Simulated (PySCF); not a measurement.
## How the electrostatic solvation energy scales with the dielectric constant

System: fluoroethylene carbonate (C₃H₃FO₃), singlet, geometry from GFN2-xTB. Level: B3LYP/6-31G (PySCF). Sums are taken with unrounded values, so a last digit can differ.

IEF-PCM at a fixed geometry gives E(solvent) - E(gas) = -10.67 kcal/mol in dimethylsulfoxide (ε = 46.826). Other solvents: 2-propanol (ε = 19.264), chloroform (ε = 4.7113), toluene (ε = 2.3741).

Question: Estimate the other solvents by scaling with f(ε) = (ε - 1)/(2ε + 1) (Onsager, for a dipole).

Answer: f = 0.4842 for dimethylsulfoxide; each estimate is -10.67 × f(ε)/0.4842.
| solvent | f(ε) | estimate (kcal/mol) | IEF-PCM run (kcal/mol) |
|---|---|---|---|
| 2-propanol | 0.4621 | -10.19 | -10.13 |
| chloroform | 0.3561 | -7.85 | -7.61 |
| toluene | 0.2390 | -5.27 | -4.98 |
The scaling leaves out higher multipoles, the cavity's shape and the solute's polarisation. Cavity and dispersion terms are in neither column.
